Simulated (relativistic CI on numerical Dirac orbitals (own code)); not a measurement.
**Fl59+: sensitivity of the levels to the model**

Base calculation: Dirac-Coulomb-Breit CI, separate exchange-only KLI orbitals for each configuration, model QED (radiative potential, 1s self-energy scaled to tabulated hydrogen-like ionisation energies up to Z = 110 and extrapolated), unscaled Slater integrals.

Configuration list (outside the closed core [Ar] 3d10): 4s2 4p6 4d10 4f9, 4s2 4p6 4d9 4f10, 4s2 4p6 4d8 4f11, 4s2 4p6 4d10 4f8 5s, 4s2 4p5 4d10 4f10, 4s2 4p6 4d10 4f7 5s2, 4s2 4p6 4d10 4f8 5p, 4s2 4p6 4d9 4f8 5s2, 4s 4p6 4d10 4f10, 4p6 4d10 4f11, 4s 4p5 4d10 4f11, 4p6 4d10 4f9 5s2. Levels of other configurations are missing.

Variants: (1) configuration mixing switched off. Shifts of the energy above 4s2 4p6 4d10 4f9 4I°_15/2, in cm⁻¹, for the lowest level and the first level of each name with at least 55 % of one term (blank where a level changes its place among those of its configuration and J or its character, or is not in the variant):

```csv
Level,Base,Δ(1)
4s2 4p6 4d10 4f9 4I°_15/2,0,0
4s2 4p6 4d10 4f9 2P°_1/2,635322,+10661
4s2 4p6 4d10 4f9 4M°_19/2,732762,-4848
4s2 4p6 4d10 4f9 4P°_1/2,752802,+3320
```

At this charge energies of transitions that change n are usually good to better than 1 %, and those within a shell (Δn = 0) to a few per cent.

Ionisation energy from the two ground configurations alone: base 3734.89 eV.

LS names give the leading component of a level, which can be under half, so a name can repeat, a term be missing and a line seem to break the LS rules.

Timing: of two timed runs behind this, the shorter took 9.7 s of wall time and the longer 10 s, on one thread (processor not recorded).
